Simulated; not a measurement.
All-electron atom: Tc in [Kr] 4d5 5s2.

All-electron calculation, scalar-relativistic Kohn-Sham, PW91, spin-polarised, spherical densities, point nucleus; open shells are filled with parallel spins first (spin-orbit coupling, left out, can overturn this in heavy ions). Program: a radial shooting solver on a logarithmic mesh with Libxc functionals.

Energy parts (eV):
part                       energy
total                 -116640.828
kinetic                120440.558
electron-nucleus      -281097.034
Hartree                 47529.366
exchange-correlation    -3513.718

Orbitals (lengths in bohr, moments of r in powers of bohr; r(90%) holds 90 % of the orbital's charge):
orbital,occ.,eigenvalue (eV),<1/r>,r(90%)
1s up,1,-20871.14,44.71,0.0614
1s down,1,-20871.15,44.71,0.0614
2s up,1,-2977.632,10.08,0.231
2s down,1,-2977.025,10.09,0.231
2p up,3,-2665.114,9.794,0.212
2p down,3,-2664.657,9.795,0.212
3s up,1,-518.2992,3.480,0.613
3s down,1,-517.9680,3.479,0.613
3p up,3,-415.7502,3.312,0.629
3p down,3,-415.3776,3.311,0.628
3d up,5,-249.7770,3.082,0.637
3d down,5,-249.2087,3.082,0.636
4s up,1,-74.4222,1.288,1.54
4s down,1,-71.3222,1.299,1.53
4p up,3,-46.5024,1.145,1.74
4p down,3,-43.1528,1.155,1.73
4d up,5,-7.8697,0.7964,2.72
4d down,0,-4.6078,0.7647,3.03
5s up,1,-5.6059,0.4027,4.79
5s down,1,-4.2850,0.3633,5.31

The highest occupied level is 5s down at -4.285 eV. The configuration is held as typed, so some empty levels lie below it. The density falls to 0.001 e/bohr^3 at r = 4.75 bohr. For comparison, the ionisation energy in NIST's Atomic Spectra Database is 7.119 eV (measured). In exact Kohn-Sham theory the highest level is minus the ionisation energy, but local and semilocal functionals leave it too shallow, through self-interaction and a potential that decays too fast; potentials with the right tail come closer. Spin moment in Bohr magnetons: 5. Summed over all electrons, <r^2> = 59.19 bohr^2, which gives a Langevin (diamagnetic) susceptibility term of -46.9 x 10^-6 cm^3/mol.

Run time: the calculation behind this took 0.29 s (wall time) on one thread (processor not recorded).
